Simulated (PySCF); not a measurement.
Molfile (atoms numbered from 1):
```
CH7B2NO
     RDKit          3D

 12 11  0  0  0  0  0  0  0  0999 V2000
    2.6098    0.1477   -0.2891 B   0  0  0  0  0  0  0  0  0  0  0  0
    1.3281   -0.4310   -0.3274 N   0  0  0  0  0  0  0  0  0  0  0  0
    0.0927    0.2061    0.0254 B   0  0  0  0  0  0  0  0  0  0  0  0
   -1.0420   -0.5189   -0.0745 O   0  0  0  0  0  0  0  0  0  0  0  0
   -2.3020   -0.0089    0.2699 C   0  0  0  0  0  0  0  0  0  0  0  0
    3.5722   -0.5111   -0.6116 H   0  0  0  0  0  0  0  0  0  0  0  0
    2.7256    1.2969    0.0671 H   0  0  0  0  0  0  0  0  0  0  0  0
    1.2480   -1.3989   -0.6288 H   0  0  0  0  0  0  0  0  0  0  0  0
    0.0818    1.3570    0.4003 H   0  0  0  0  0  0  0  0  0  0  0  0
   -2.9820   -0.0937   -0.5920 H   0  0  0  0  0  0  0  0  0  0  0  0
   -2.7255   -0.5967    1.0997 H   0  0  0  0  0  0  0  0  0  0  0  0
   -2.2469    1.0486    0.5771 H   0  0  0  0  0  0  0  0  0  0  0  0
  1  2  1  0
  2  3  1  0
  3  4  1  0
  4  5  1  0
  1  6  1  0
  1  7  1  0
  2  8  1  0
  3  9  1  0
  5 10  1  0
  5 11  1  0
  5 12  1  0
M  END
```

- geometry: PBE0-D3(BJ)/def2-SVP
- shielding tensors at PBE0/pcSseg-1 (GIAO)
- code: PySCF 2.14.0 with density-fitted response routines
- no relativistic terms, isolated molecule, single conformer, one averaged value for each set of equivalent atoms

Chemical shifts δ = σref − σ; $^{13}$C and $^{1}$H against TMS; BF3·OEt2 for $^{11}$B; $^{15}$N against NH3; $^{17}$O vs H2O, all at this level.

```tsv
atoms	nucleus	count	Hirshfeld charge	δ (ppm)
H10/H11/H12	$^{1}$H	3	0.05	3.91
N2	$^{15}$N	1	-0.22	171.3
H9	$^{1}$H	1	-0.06	?
B3	$^{11}$B	1	0.20	33.5
H6/H7	$^{1}$H	2	-0.07	?
O4	$^{17}$O	1	-0.17	138.6
B1	$^{11}$B	1	0.13	?
C5	$^{13}$C	1	-0.02	58.9
H8	$^{1}$H	1	0.13	6.11
```

Task: Fill in the missing shifts.

Result: 
- H6/H7: 5.31 ppm, hydrogen on a boron bonded to N
- H9: 4.60 ppm, hydrogen on a boron bonded to N, O
- B1: 47.8 ppm, boron bonded to N, 2 H

The OH or NH signal is concentration- and solvent-dependent in practice; the value given is the gas-phase one. Hydrogens on boron are broadened and split by $^{11}$B (spin 3/2, 80 %) and 10B (spin 3). Shifts are as computed. Against solution values, carbons near 30 ppm lie about +2 ppm off and those near 130 ppm about +5 ppm. Of 1211 compounds with measured shifts, 218 miss one by over three times the rms of a fit or turn the order of signals round; such compounds aren't used in these exercises. Experimental scales use liquid or dissolved standards, which lie at an offset from isolated NH3 (liquid NH3: subtract about 20 ppm) and H2O (liquid H2O: subtract about 36 ppm). Unscaled 15N shifts of sp2 nitrogen come out 20 to 40 ppm too high even then.

The PBE0/pcSseg-1 NMR shielding run behind this (12 atoms in its input) took 9 s (wall time) on one thread (processor not recorded).
